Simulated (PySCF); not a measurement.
Work out the structure from these simulated measurements.

Elements present: C, Ga, H and N. Monoisotopic mass: 179.0225 u.

- Dipole: 1.17 D [CAM-B3LYP/def2-SVPD]
- NMR, other nuclei: isotropic shieldings of nuclei other than C and H, by class: 146 (1 N), 1334 (1 Ga) ppm [GIAO PBE0/pcSseg-1]
- 13C NMR: chemical shifts (computed TMS as zero) by class: 158.8 (1 C), 115.4 (1 C), 89.1 (1 C), 85.7 (1 C), 56.1 (1 C), 23.2 (1 C), 4.4 (1 C) ppm [GIAO PBE0/pcSseg-1]
- Polarisability: 121.5 au [CAM-B3LYP/def2-SVPD]
- Valence photoelectron: vertical ionisation energy: 8.64 eV [ΔSCF CAM-B3LYP/def2-SVPD]
- Triplet: lowest triplet excitation (Tamm–Dancoff): 4.36 eV [TDA CAM-B3LYP/def2-SVPD]
- Rotational structure: rotational constants A, B, C: 1.182, 0.790, 0.510 GHz [PBE0-D3(BJ)/def2-SVP]
- 1H NMR: chemical shifts (computed TMS as zero) by class: 5.55 (1 H), 5.27 (2 H), 5.21 (1 H), 4.45 (1 H), 2.76 (1 H), 1.94 (3 H), 1.89 (3 H) ppm [GIAO PBE0/pcSseg-1]
- UV, first state: lowest singlet excitation: 5.56 eV (223 nm, f = 0.133) [TDDFT CAM-B3LYP/def2-SVPD]

Electronic properties: PySCF, gas phase, density fitting. Levels stand in brackets. Isolated species at its PBE0-D3(BJ)/def2-SVP geometry (one conformer only). The calculation is non-relativistic and has no spin–orbit coupling, an omission that weighs most on gallium. NMR values are class means; diastereotopic atoms form classes of their own.

Problem. Which formula fits the mass and the elements?

Solution. C7H12GaN (calculated 179.0225). No other formula that holds each of these elements comes within 0.0003 u with a fitting electron parity and a possible valence count.

Problem. Give a SMILES that accounts for the data.

Solution. Numbering: `[CH2:1]=[C:2]([CH3:3])[C@@H:4]([C:5]#[C:6][CH3:7])[NH:8][GaH2:9]`. 7 carbons fall into 7 classes; from least to most shielded: fully substituted alkene carbon [C2] (158.8 ppm), terminal =CH2 carbon [C1] (115.4 ppm), alkyne carbon [C6] (89.1 ppm), alkyne carbon [C5] (85.7 ppm), sp3 carbon bound to nitrogen [C4] (56.1 ppm), allylic carbon [C3] (23.2 ppm), propargylic carbon [C7] (4.4 ppm). Hydrogen classes from least to most shielded: 1 H on a terminal =CH2 carbon, C1 (5.55 ppm), 2 H on a gallium bonded to N and 2 H, Ga9 (5.27 ppm), 1 H on a terminal =CH2 carbon, C1 (5.21 ppm), 1 H on an sp3 carbon bound to nitrogen, C4 (4.45 ppm), 1 H on a nitrogen bonded to C, Ga and H, N8 (2.76 ppm), 3 H on an allylic carbon, C3 (1.94 ppm, a mean of values up to 0.8 ppm apart in this geometry), 3 H on a propargylic carbon, C7 (1.89 ppm). The other shieldings belong to: 146 ppm, nitrogen bonded to C, Ga and H [N8]; 1334 ppm, gallium bonded to N and 2 H [Ga9]. The first electron is taken from the HOMO, whose largest Löwdin shares are 0.42 on the nitrogen bonded to C, Ga and H, 0.11 on the sp3 carbon bound to nitrogen, 0.08 on the gallium bonded to N and 2 H and 0.07 on the fully substituted alkene carbon. The optimised geometry has point group C1 and is an asymmetric top. Structure: `CC#C[C@@H]([NH][GaH2])C(C)=C`. Computed isomers that give other values at the same levels: `C[N@@H+]([GaH3-])c1ccccc1` (13C chemical shifts (computed TMS as zero) by class: 151.0 (1 C), 134.9 (2 C), 130.5 (1 C), 123.6 (2 C), 37.4 (1 C) ppm); `C[CH2][GaH2-][n+]1ccccc1` (13C chemical shifts (computed TMS as zero) by class: 155.1 (2 C), 144.8 (1 C), 129.9 (2 C), 12.9 (1 C), 6.3 (1 C) ppm); `[CH3][Ga@@H-]([NH3+])[c]1ccccc1` (13C chemical shifts (computed TMS as zero) by class: 155.3 (1 C), 142.3 (2 C), 133.3 (1 C), 133.0 (2 C), -12.1 (1 C) ppm). The assignments are read from this structure; whether some other isomer fits the data as well wasn't checked. The mirror image fits equally. NMR values of atoms bound to Ga lack the spin–orbit term that these neighbours bring.

The values belong to the conformer `[CH2:1]=[C:2]([CH3:3])[C@@H:4]([C:5]#[C:6][CH3:7])[NH:8][GaH2:9]`: C1–C2–C4–C5 -117°, C2–C4–N8–Ga9 -117°.

Wall times with 21 atoms in the input: PBE0/pcSseg-1 NMR shielding (4 runs), 56 s to 2.3 min each; TDDFT CAM-B3LYP/def2-SVPD, 20 min; PBE0-D3(BJ)/def2-SVP geometry optimisation, 31 min. They ran on one thread of various Arm Neoverse processors. This isn't a like-for-like benchmark. The hosts were shared with other jobs.
